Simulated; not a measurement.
Reactions of CH₈OSSi₂ (`CS[SiH2]O[SiH3]`).

Isolated molecules relaxed with PBE0-D4/def2-TZVP; ΔE leaves out vibrations. CBS: MP2 limit from def2 TZ/QZ plus the TZ coupled-cluster correction, frozen cores. This one scheme is used for every species. DFT in def2-TZVPP. Elements past krypton have def2 core potentials. For Ge, Mg, Sb, Se, Sn outer-core shells are correlated without core-valence functions, which leaves a few kJ/mol of doubt a bond. Scalar relativity is left out up to krypton. One conformer a species, not always the lowest. Close contacts that the SMILES don't draw, and that count in the energies: O···B 1.66 Å in `BC(O)O`.

```json
{"reaction": "`CS[SiH2]O[SiH3]` + `OC(O)O` → `OC(O)O[SiH3]` + `CS[SiH2]O`", "r2SCAN-D4 (eV)": "0.17", "ωB97X-V (eV)": "0.18", "HF/CBS(def2) (eV)": "0.24", "MP2/CBS(def2) (eV)": "0.19", "CCSD(T)/CBS(def2) (eV)": "0.20"}
{"reaction": "`CS[SiH2]O[SiH3]` + `[OH][Al]([F])[SH]` → `[F][Al]([SH])[O][SiH3]` + `CS[SiH2]O`", "r2SCAN-D4 (eV)": "-0.07", "ωB97X-V (eV)": "-0.07", "HF/CBS(def2) (eV)": "-0.14", "MP2/CBS(def2) (eV)": "-0.05", "CCSD(T)/CBS(def2) (eV)": "-0.05"}
{"reaction": "`CS[SiH2]O[SiH3]` + `[SeH][SnH3]` → `C[Se][SnH3]` + `[SiH3]O[SiH2]S`", "r2SCAN-D4 (eV)": "-0.01", "ωB97X-V (eV)": "-0.01", "HF/CBS(def2) (eV)": "-0.03", "MP2/CBS(def2) (eV)": "-0.05", "CCSD(T)/CBS(def2) (eV)": "-0.03"}
{"reaction": "`CS[SiH2]O[SiH3]` + `C=NC(F)[SiH2]N` → `CS[SiH2][SiH2]N` + `C=NC(F)O[SiH3]`", "r2SCAN-D4 (eV)": "1.52", "ωB97X-V (eV)": "1.48", "HF/CBS(def2) (eV)": "1.68", "MP2/CBS(def2) (eV)": "1.69", "CCSD(T)/CBS(def2) (eV)": "1.58"}
{"reaction": "`CS[SiH2]O[SiH3]` + `[NH2][Mg][SH]` → `CS[SiH2]S` + `[NH2][Mg][O][SiH3]`", "r2SCAN-D4 (eV)": "0.31", "ωB97X-V (eV)": "0.34", "HF/CBS(def2) (eV)": "0.49", "MP2/CBS(def2) (eV)": "0.25", "CCSD(T)/CBS(def2) (eV)": "0.29"}
{"reaction": "`CS[SiH2]O[SiH3]` + `CCBS` → `[SiH3]O[SiH2]S` + `CCBSC`", "r2SCAN-D4 (eV)": "-0.05", "ωB97X-V (eV)": "-0.04", "HF/CBS(def2) (eV)": "-0.04", "MP2/CBS(def2) (eV)": "-0.04", "CCSD(T)/CBS(def2) (eV)": "-0.04"}
{"reaction": "`CS[SiH2]O[SiH3]` + `[F][SbH][SiH3]` → `[F][Sb]([SiH3])[SiH3]` + `CS[SiH2]O`", "r2SCAN-D4 (eV)": "0.65", "ωB97X-V (eV)": "0.73", "HF/CBS(def2) (eV)": "1.01", "MP2/CBS(def2) (eV)": "0.68", "CCSD(T)/CBS(def2) (eV)": "0.70"}
{"reaction": "`CS[SiH2]O[SiH3]` + `BC(O)O` → `OC(O)[SiH3]` + `BO[SiH2]SC`", "r2SCAN-D4 (eV)": "-0.03", "ωB97X-V (eV)": "-0.12", "HF/CBS(def2) (eV)": "-0.32", "MP2/CBS(def2) (eV)": "-0.05", "CCSD(T)/CBS(def2) (eV)": "-0.11"}
{"reaction": "`CS[SiH2]O[SiH3]` + `[SiH3]C1=CN1` → `[SiH3]C1=CN1[SiH3]` + `CS[SiH2]O`", "r2SCAN-D4 (eV)": "0.77", "ωB97X-V (eV)": "0.84", "HF/CBS(def2) (eV)": "0.98", "MP2/CBS(def2) (eV)": "0.78", "CCSD(T)/CBS(def2) (eV)": "0.82"}
{"reaction": "`CS[SiH2]O[SiH3]` + `CC[BH][GeH3]` → `CS[SiH2][GeH3]` + `CCBO[SiH3]`", "r2SCAN-D4 (eV)": "-0.53", "ωB97X-V (eV)": "-0.50", "HF/CBS(def2) (eV)": "-0.46", "MP2/CBS(def2) (eV)": "-0.45", "CCSD(T)/CBS(def2) (eV)": "-0.47"}
```

Largest T1 diagnostic: 0.014, for `[F][Sb]([SiH3])[SiH3]`.

Wall-clock times of runs on species here (6 to 14 atoms): PBE0-D4/def2-TZVPP single point (27 runs), 1.1 to 6.5 s each on 2 to 4 threads, plus one NVIDIA H100 GPU for 2 of the runs; r2SCAN-D4/def2-TZVPP single point (27 runs), 2 to 9.5 s each on 2 to 4 threads, plus one NVIDIA H100 GPU for 2 of the runs; wB97X-V/def2-TZVPP single point (27 runs), 2.3 to 14 s each on 2 to 4 threads, plus one NVIDIA H100 GPU for 2 of the runs; PBE0-D4/def2-TZVP relaxation (27 runs), 8.5 s to 3.6 min each on 2 to 4 threads, plus one NVIDIA H100 GPU for 2 of the runs; CCSD(T)/def2-TZVPP single point (27 runs), 1.5 s to 5.7 min each on 2 to 4 threads, plus one NVIDIA H100 GPU for 5 of the runs; PBE0-D4/def2-TZVP vibrational analysis (18 runs), 32 s to 6 min each on 2 to 4 threads. They ran on various AMD EPYC, Arm Neoverse and Intel Xeon processors (where recorded). Some hosts and some GPUs were shared with other jobs. The program was a development build.
